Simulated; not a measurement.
Sn3+, 47 electrons, occupied as [Kr] 4d10 5p1 (not the ground configuration).

All-electron calculation, scalar-relativistic Kohn-Sham, BLYP, spin-polarised, spherical densities, finite nucleus; open shells are filled with parallel spins first (spin-orbit coupling, left out, can overturn this in heavy ions); Fermi nuclear charge, rms radius 4.6519 fm. Program: a radial shooting solver on a logarithmic mesh with Libxc functionals.

Energy parts (Ry):
total: -12350.86580
kinetic: 12895.17757
electron-nucleus: -29758.51907
Hartree: 4841.59572
exchange-correlation: -329.12002

Orbitals (lengths in bohr, moments of r in powers of bohr; <r^-3> diverges for s and p1/2; r(max) is where P^2 peaks):
orbital,occ.,eigenvalue (Ry),<r>,r(max),<r^4>,<r^-3>
1s up,1,-2135.009,0.02906,0.01878,3.405e-06,-
1s down,1,-2135.007,0.02906,0.01878,3.405e-06,-
2s up,1,-324.2445,0.1255,0.1061,0.0005924,-
2s down,1,-324.2437,0.1255,0.1061,0.0005924,-
2p up,3,-291.3478,0.1096,0.08493,0.0004260,4698
2p down,3,-291.3461,0.1096,0.08493,0.0004260,4698
3s up,1,-64.38521,0.3394,0.3076,0.02648,-
3s down,1,-64.38315,0.3394,0.3076,0.02648,-
3p up,3,-53.63517,0.3378,0.3009,0.02802,869.7
3p down,3,-53.63284,0.3378,0.3009,0.02802,869.7
3d up,5,-37.07334,0.3146,0.2510,0.02550,119.6
3d down,5,-37.07118,0.3146,0.2510,0.02550,119.6
4s up,1,-12.09900,0.8178,0.7452,0.8526,-
4s down,1,-12.09371,0.8177,0.7452,0.8512,-
4p up,3,-8.84618,0.8843,0.7877,1.236,157.4
4p down,3,-8.84021,0.8838,0.7878,1.230,157.5
4d up,5,-4.13433,1.081,0.8845,3.393,14.89
4d down,5,-4.12201,1.077,0.8842,3.320,14.97
5p up,1,-2.06500,2.458,2.196,67.53,18.47
5p down,0,-2.00632,2.465,2.193,68.88,18.47

The highest occupied level is 5p up at -28.096 eV. Spin moment in Bohr magnetons: 1. Summed over all electrons, <r^2> = 29.75 bohr^2, which gives a Langevin (diamagnetic) susceptibility term of -23.6 x 10^-6 cm^3/mol. The electron density at the nucleus is 1.966e+05 e/bohr^3 (large components only). The density falls to 0.001 e/bohr^3 at r = 3.60 bohr.

The run behind this took 0.2 s of wall time on one thread (processor not recorded).
